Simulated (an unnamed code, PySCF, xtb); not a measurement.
Reaction 6 R1 → P1 + 9 P2, each structure at its B3LYP-D3(BJ)/def2-TZVP stationary point, reached from a drawn start (curvature not checked).
R1: CH4 (SMILES C), charge 0, multiplicity 1.
P1, C6H6 (SMILES c1ccccc1) (charge 0, multiplicity 1, Z-matrix in Å and degrees):
```
C
H 1 1.0826
C 1 1.3905 2 120.00
H 3 1.0826 1 120.00 2 0.00
C 1 1.3905 2 120.00 3 180.00
H 5 1.0826 1 120.00 2 0.00
C 3 1.3905 4 120.00 1 -180.00
H 7 1.0826 3 120.00 4 0.00
C 7 1.3905 8 120.00 3 -180.00
H 9 1.0826 7 120.00 8 0.00
C 9 1.3905 10 120.00 7 180.00
H 11 1.0826 9 120.00 10 0.00
```
P2: H2 (SMILES [H][H]), charge 0, multiplicity 1.

```tsv
level	reaction energy (kcal/mol)	minus CCSD(T)/cc-pVTZ
GFN2-xTB	208.29	37.63
HF/cc-pVDZ	195.33	24.68
HF/cc-pVTZ	190.69	20.04
HF/cc-pVQZ	189.60	18.95
PBE/def2-TZVPP	169.13	-1.52
PBE-D3(BJ)/def2-TZVPP	166.18	-4.47
PBE-D4/def2-TZVPP	165.22	-5.43
BLYP/def2-TZVPP	160.43	-10.22
BLYP-D3(BJ)/def2-TZVPP	153.83	-16.83
BLYP-D4/def2-TZVPP	151.98	-18.68
revPBE/def2-TZVPP	162.21	-8.45
revPBE-D3(BJ)/def2-TZVPP	155.86	-14.80
revPBE-D4/def2-TZVPP	152.00	-18.65
r2SCAN/def2-TZVPP	170.49	-0.16
r2SCAN-D3(BJ)/def2-TZVPP	169.54	-1.12
r2SCAN-D4/def2-TZVPP	169.50	-1.15
B97M-V/def2-TZVPP	178.68	8.03
B3LYP/def2-TZVPP	172.36	1.70
B3LYP-D3(BJ)/def2-TZVPP	166.88	-3.78
B3LYP-D4/def2-TZVPP	166.04	-4.62
PBE0-D3(BJ)/def2-TZVPP	178.40	7.74
BHLYP/def2-TZVPP	186.28	15.62
BHLYP-D3(BJ)/def2-TZVPP	181.74	11.09
BHLYP-D4/def2-TZVPP	181.41	10.75
M06-2X/def2-TZVPP	165.97	-4.68
CAM-B3LYP-D3(BJ)/def2-TZVPP	178.21	7.55
CAM-B3LYP-D4/def2-TZVPP	177.57	6.92
wB97X-V/def2-TZVPP	178.13	7.47
wB97M-V/def2-TZVPP	172.93	2.28
B2PLYP/def2-TZVPP	170.18	-0.48
B2PLYP-D3(BJ)/def2-TZVPP	167.42	-3.23
MP2/cc-pVDZ	162.28	-8.38
MP2/cc-pVTZ	162.40	-8.25
MP2/cc-pVQZ	160.63	-10.03
SCS-MP2/cc-pVDZ	168.51	-2.15
SCS-MP2/cc-pVTZ	167.63	-3.03
SCS-MP2/cc-pVQZ	166.01	-4.65
CCSD/cc-pVDZ	178.85	8.20
CCSD/cc-pVTZ	179.46	8.80
CCSD(T)/cc-pVTZ	170.66	0.00
```

 The comparison column counts from a level with limits of its own.

P less R. No zero-point or thermal terms.

Correlated levels freeze the cores.

Programs: the unnamed code with Gaussian orbitals; PySCF for M06-2X and the D3/D4 terms; xtb for the GFN methods. Each number belongs to the level named beside it.
